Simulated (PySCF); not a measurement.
PySCF input (M06-L/def2-TZVPD):

```python
from pyscf import gto, scf, dft

mol = gto.M(
    atom='''
    S    -0.79407653   -0.02069915    0.61353267
    S     0.79407653    0.02069915   -0.61353267
    H    -1.69423360    0.00448942   -0.39988276
    H     1.69423360   -0.00448942    0.39988276
    ''',
    basis='def2-tzvpd',
    charge=1,
    spin=1,
    verbose=4,
)

mf = dft.UKS(mol, xc='m06l').density_fit(auxbasis='def2-universal-jkfit')
mf.grids.level = 4
mf.conv_tol = 1e-9
mf.max_cycle = 100
mf.max_memory = 1500
mf.kernel()
if not mf.converged:
    mf = mf.newton()
    mf.kernel(mf.make_rdm1())
for _ in range(2):
    mo, _, stable, _ = mf.stability(return_status=True)
    if stable:
        break
    mf.kernel(mf.make_rdm1(mo, mf.mo_occ))
mf.analyze()
```

Output:

```
PySCF version 2.14.0

[INPUT] verbose = 4
[INPUT] num. atoms = 4
[INPUT] num. electrons = 33
[INPUT] charge = 1
[INPUT] spin (= nelec alpha-beta = 2S) = 1
[INPUT] symmetry False subgroup None
[INPUT] Mole.unit = angstrom
[INPUT] Symbol           X                Y                Z      unit          X                Y                Z       unit  Magmom
[INPUT]  1 S     -0.794076530000  -0.020699150000   0.613532670000 AA   -1.500587163645  -0.039115724511   1.159408714773 Bohr   0.0
[INPUT]  2 S      0.794076530000   0.020699150000  -0.613532670000 AA    1.500587163645   0.039115724511  -1.159408714773 Bohr   0.0
[INPUT]  3 H     -1.694233600000   0.004489420000  -0.399882760000 AA   -3.201637495036   0.008483774258  -0.755668898335 Bohr   0.0
[INPUT]  4 H      1.694233600000  -0.004489420000   0.399882760000 AA    3.201637495036  -0.008483774258   0.755668898335 Bohr   0.0

nuclear repulsion = 86.9080633703438
number of shells = 42
number of NR pGTOs = 166
number of NR cGTOs = 110
basis = def2-tzvpd
ecp = {}

******** <class 'pyscf.df.df_jk.DFUKS'> ********
method = DFUKS
initial guess = minao
damping factor = 0
level_shift factor = 0
DIIS = <class 'pyscf.scf.diis.CDIIS'>
diis_start_cycle = 1
diis_space = 8
diis_damp = 0
SCF conv_tol = 1e-09
SCF conv_tol_grad = None
SCF max_cycles = 100
direct_scf = False
number electrons alpha = 17  beta = 16
XC library pyscf.dft.libxc version 7.1.2
    S. Lehtola, C. Steigemann, M. J. T. Oliveira, and M. A. L. Marques,  SoftwareX 7, 1–5 (2018)
XC functionals = m06l
    Y. Zhao and D. G. Truhlar,  J. Chem. Phys. 125, 194101 (2006)
    Y. Zhao and D. G. Truhlar,  J. Chem. Phys. 125, 194101 (2006)
    Y. Zhao and D. G. Truhlar,  Theor. Chem. Acc. 120, 215 (2008)
radial grids:
    Treutler-Ahlrichs [JCP 102, 346 (1995); DOI:10.1063/1.469408] (M4) radial grids

becke partition: Becke, JCP 88, 2547 (1988); DOI:10.1063/1.454033
pruning grids: <function nwchem_prune>
grids dens level: 4
symmetrized grids: False
atomic radii adjust function: <function treutler_atomic_radii_adjust>
small_rho_cutoff = 0
Set gradient conv threshold to 3.16228e-05
tot grids = 88800
init E= -797.720270128956
  alpha nocc = 17  HOMO = -0.236665863193295  LUMO = -0.0891182748682731
  beta  nocc = 16  HOMO = -0.353256236656352  LUMO = -0.236665863193299

WARN: HOMO -0.236665863193295 >= LUMO -0.236665863193299

cycle= 1 E= -797.263937588287  delta_E= 0.456  |g|= 0.147  |ddm|= 1.16
[...]
  beta  nocc = 16  HOMO = -0.557304551572816  LUMO = -0.431205612539724
  HOMO = -0.47948417187  LUMO = -0.43120561254  gap/eV = 1.31373
Extra cycle  E= -797.277593553588  delta_E= -2.55e-11  |g|= 5.18e-06  |ddm|= 1.98e-05
converged SCF energy = -797.277593553588  <S^2> = 0.7541653  2S+1 = 2.004161
uhf_internal: lowest eigs of H = [0.24380178 0.25080828 0.31084986]
<class 'pyscf.df.df_jk.DFUKS'> wavefunction is stable in the internal stability analysis
**** SCF Summaries ****
Total Energy =                        -797.277593553588304
Nuclear Repulsion Energy =              86.908063370343783
One-electron Energy =                -1264.609671510346516
Two-electron Energy =                  380.424014586414444
Two-electron Coulomb Energy =          432.265000114571876
DFT Exchange-Correlation Energy =      -51.840985528157418
HOMO-LUMO gap [eV] =                     1.313726514430209
**** MO energy ****
                             alpha | beta                alpha | beta
MO #1   energy= -88.8582864208962  | -88.8543498159738  occ= 1 | 1
MO #2   energy= -88.8582848584389  | -88.8543482709495  occ= 1 | 1
MO #3   energy= -8.21485453674243  | -8.2128160475296   occ= 1 | 1
MO #4   energy= -8.21479682899267  | -8.2127594601401   occ= 1 | 1
MO #5   energy= -6.12582888217206  | -6.12334065830054  occ= 1 | 1
MO #6   energy= -6.1255287073523   | -6.12304239329032  occ= 1 | 1
MO #7   energy= -6.1225427003868   | -6.11831746375986  occ= 1 | 1
MO #8   energy= -6.12251418566911  | -6.11830077880131  occ= 1 | 1
MO #9   energy= -6.12084091737778  | -6.11443980434787  occ= 1 | 1
MO #10  energy= -6.12081670654553  | -6.11441216098169  occ= 1 | 1
MO #11  energy= -1.06667427127201  | -1.04810673366689  occ= 1 | 1
MO #12  energy= -0.915650324139378 | -0.891248120511559 occ= 1 | 1
MO #13  energy= -0.679879363381324 | -0.671067264397307 occ= 1 | 1
MO #14  energy= -0.67332147963663  | -0.663615530903923 occ= 1 | 1
MO #15  energy= -0.593939801803991 | -0.57006265485833  occ= 1 | 1
MO #16  energy= -0.58389021941569  | -0.557304551572816 occ= 1 | 1
MO #17  energy= -0.479484171870169 | -0.431205612539724 occ= 1 | 0
MO #18  energy= -0.317112360913029 | -0.305916420676862 occ= 0 | 0
MO #19  energy= -0.255008978197473 | -0.249974296229869 occ= 0 | 0
MO #20  energy= -0.230629669244603 | -0.228115826216197 occ= 0 | 0
MO #21  energy= -0.136506091200893 | -0.128773549217547 occ= 0 | 0
MO #22  energy= -0.122435256494065 | -0.113489269696838 occ= 0 | 0
MO #23  energy= -0.115071570876998 | -0.107935574175315 occ= 0 | 0
MO #24  energy= -0.112521048740877 | -0.104162276983925 occ= 0 | 0
MO #25  energy= -0.107633804376476 | -0.102100950779568 occ= 0 | 0
MO #26  energy= -0.103150443764291 | -0.0981975151131009 occ= 0 | 0
MO #27  energy= -0.0923847875890373 | -0.0844093793227544 occ= 0 | 0
MO #28  energy= -0.0814733473098947 | -0.072199707958039 occ= 0 | 0
MO #29  energy= -0.0753635265067503 | -0.0618443365943531 occ= 0 | 0
MO #30  energy= -0.0687302314811898 | -0.0534109573772122 occ= 0 | 0
MO #31  energy= -0.0229939494759098 | -0.0161712790276065 occ= 0 | 0
MO #32  energy= -0.0200058507741429 | -0.0132648447611974 occ= 0 | 0
MO #33  energy= 0.0103388503447022 | 0.0147441247832489 occ= 0 | 0
MO #34  energy= 0.0391044175819215 | 0.0438184362132412 occ= 0 | 0
MO #35  energy= 0.0525030176844291 | 0.0546189751602144 occ= 0 | 0
MO #36  energy= 0.0581790434368119 | 0.0610935283849523 occ= 0 | 0
MO #37  energy= 0.0737640206652202 | 0.0826810346923302 occ= 0 | 0
MO #38  energy= 0.0770216333717809 | 0.0827859509930256 occ= 0 | 0
MO #39  energy= 0.0909998066992764 | 0.0974554070545687 occ= 0 | 0
MO #40  energy= 0.0945708572660071 | 0.0998821135444304 occ= 0 | 0
MO #41  energy= 0.104387006339083  | 0.106765149896463  occ= 0 | 0
MO #42  energy= 0.122267088049247  | 0.123866866132371  occ= 0 | 0
MO #43  energy= 0.147364072967054  | 0.153548340933453  occ= 0 | 0
MO #44  energy= 0.163795672518803  | 0.165453399979624  occ= 0 | 0
MO #45  energy= 0.17690290140781   | 0.184927864166255  occ= 0 | 0
MO #46  energy= 0.181119607496621  | 0.196532839138951  occ= 0 | 0
MO #47  energy= 0.19038060972836   | 0.206654218451791  occ= 0 | 0
MO #48  energy= 0.209040777070027  | 0.214912773233835  occ= 0 | 0
MO #49  energy= 0.211784309985872  | 0.221161167170884  occ= 0 | 0
MO #50  energy= 0.237029036724674  | 0.241721589724782  occ= 0 | 0
MO #51  energy= 0.242700897597317  | 0.259789238262576  occ= 0 | 0
MO #52  energy= 0.273032560598164  | 0.275246670086878  occ= 0 | 0
MO #53  energy= 0.316925733914408  | 0.325585360232148  occ= 0 | 0
MO #54  energy= 0.32150479084917   | 0.330845806717885  occ= 0 | 0
MO #55  energy= 0.326773485058038  | 0.346710420787205  occ= 0 | 0
MO #56  energy= 0.347853879503482  | 0.370210797572567  occ= 0 | 0
MO #57  energy= 0.36885228528128   | 0.37538334388053   occ= 0 | 0
MO #58  energy= 0.383167090664124  | 0.385363834332243  occ= 0 | 0
MO #59  energy= 0.391963196475325  | 0.39995765047222   occ= 0 | 0
MO #60  energy= 0.446219593086161  | 0.443165137436382  occ= 0 | 0
MO #61  energy= 0.462216396773246  | 0.459211986099597  occ= 0 | 0
MO #62  energy= 0.5695483668508    | 0.574581049907358  occ= 0 | 0
MO #63  energy= 0.702387351508506  | 0.716256875136331  occ= 0 | 0
MO #64  energy= 0.910644323664798  | 0.919294064523353  occ= 0 | 0
MO #65  energy= 1.09140351961582   | 1.0937798174132    occ= 0 | 0
MO #66  energy= 1.14466911502374   | 1.14864935709556   occ= 0 | 0
MO #67  energy= 1.15007379240022   | 1.15156344116491   occ= 0 | 0
MO #68  energy= 1.1598362841158    | 1.15554858632966   occ= 0 | 0
MO #69  energy= 1.19536734502455   | 1.21729759613334   occ= 0 | 0
MO #70  energy= 1.24931300049382   | 1.2657051509962    occ= 0 | 0
MO #71  energy= 1.2511459520359    | 1.28801325265061   occ= 0 | 0
MO #72  energy= 1.28841712689048   | 1.30727495309645   occ= 0 | 0
MO #73  energy= 1.30392784202827   | 1.32260618206294   occ= 0 | 0
MO #74  energy= 1.32678680644863   | 1.34708647893638   occ= 0 | 0
MO #75  energy= 1.34134970200741   | 1.36248636359252   occ= 0 | 0
MO #76  energy= 1.35105082917532   | 1.36684704450126   occ= 0 | 0
MO #77  energy= 1.35654637580028   | 1.36815382442327   occ= 0 | 0
MO #78  energy= 1.3587519669452    | 1.37915483154938   occ= 0 | 0
MO #79  energy= 1.38034124507789   | 1.40216528513562   occ= 0 | 0
MO #80  energy= 1.39736846799218   | 1.40645720408752   occ= 0 | 0
MO #81  energy= 1.42583209218463   | 1.43278083767949   occ= 0 | 0
MO #82  energy= 1.51622826118104   | 1.53107901720048   occ= 0 | 0
MO #83  energy= 1.56847364314676   | 1.59335936681452   occ= 0 | 0
MO #84  energy= 1.61005550233342   | 1.64345747074256   occ= 0 | 0
MO #85  energy= 1.65339717987245   | 1.70459830292986   occ= 0 | 0
MO #86  energy= 1.69573632734948   | 1.70644193363006   occ= 0 | 0
MO #87  energy= 1.72044825388606   | 1.75935817127533   occ= 0 | 0
MO #88  energy= 1.72835587873281   | 1.7664757970583    occ= 0 | 0
MO #89  energy= 1.75651467734458   | 1.77906311350111   occ= 0 | 0
MO #90  energy= 1.82329355683357   | 1.82300665067355   occ= 0 | 0
MO #91  energy= 1.87503667867787   | 1.88668100829963   occ= 0 | 0
MO #92  energy= 1.96169175626278   | 1.97468603298341   occ= 0 | 0
MO #93  energy= 1.98921164357156   | 2.00509934615127   occ= 0 | 0
MO #94  energy= 2.05934686402817   | 2.06256026774999   occ= 0 | 0
MO #95  energy= 2.17332390748286   | 2.17440966064232   occ= 0 | 0
MO #96  energy= 2.21251402028029   | 2.24963922957027   occ= 0 | 0
MO #97  energy= 2.34364704764676   | 2.34544984363843   occ= 0 | 0
MO #98  energy= 2.41805467793643   | 2.37984808044556   occ= 0 | 0
MO #99  energy= 2.54786077286014   | 2.51283576997593   occ= 0 | 0
MO #100 energy= 2.82765002028712   | 2.81115490783055   occ= 0 | 0
MO #101 energy= 2.8354806674257    | 2.81866700665615   occ= 0 | 0
MO #102 energy= 3.03443538661384   | 3.04067800978831   occ= 0 | 0
MO #103 energy= 8.63652341301713   | 8.64444063084949   occ= 0 | 0
MO #104 energy= 8.75956170856379   | 8.769109787939     occ= 0 | 0
[...]
```
